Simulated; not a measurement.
H4Si2, charge -1, doublet, at a GFN2-xTB geometry (a state made from the parent by changing its charge; the spin is typed, not shown lowest) (a gas-phase anion, which may not be bound at this level). Base run: PBE0/pcseg-1.

The input:
Input:
```yaml
crystal:
  periodic: [false, false, false]
  atoms:
    - {symbol: Si, position_ang: [0.02696633, 0.95926821, 0.75276090]}
    - {symbol: H, position_ang: [-0.50192017, 2.08128097, -0.05037029]}
    - {symbol: Si, position_ang: [0.00177174, -0.80446006, -0.55801974]}
    - {symbol: H, position_ang: [0.83980489, -0.89893918, -1.80874320]}
    - {symbol: H, position_ang: [-1.27554771, -1.39203457, -1.10459660]}
    - {symbol: H, position_ang: [0.53533006, -1.95762121, 0.23733386]}
basis:
  gaussian:
    orbitals: pcseg-1.json
hamiltonian:
  xc: pbe0
total_charge: -1
magnetization: {spin_polarized: true, initial_magnetization: 1}
```
The basis file holds pcseg-1 in the JSON format of the Basis Set Exchange.

The base run was repeated with changes; each row names its change, and settings that it needs were set with it.

```
change                                                            ΔE vs base (eV)  <S^2>
----------------------------------------------------------------  ---------------  -----
base                                                                         0.00  0.754
charge = 1; multiplicity = 2                                                10.45  0.752
reference = restricted open-shell                                            0.03  0.750
charge = -1; multiplicity = 4                                                3.72  3.756
charge = 0; multiplicity = 1                                                 1.86  0.000
charge = 0; multiplicity = 3                                                 2.15  2.004
charge = -2; multiplicity = 1                                                4.61  0.000
charge = -1; multiplicity = 6                                               10.59  8.755
charge = 0; multiplicity = 3; reference = restricted open-shell              2.17  2.000
charge = -1; multiplicity = 6; reference = restricted open-shell            10.63  8.750
```

All states are at the same geometry, so the differences are vertical. Another spin state of an ion may lie lower. Anions depend strongly on diffuse functions, and one that lies above the neutral species isn't bound at this level. A row whose <S^2> is well above S(S+1) is a mixture of spin states.
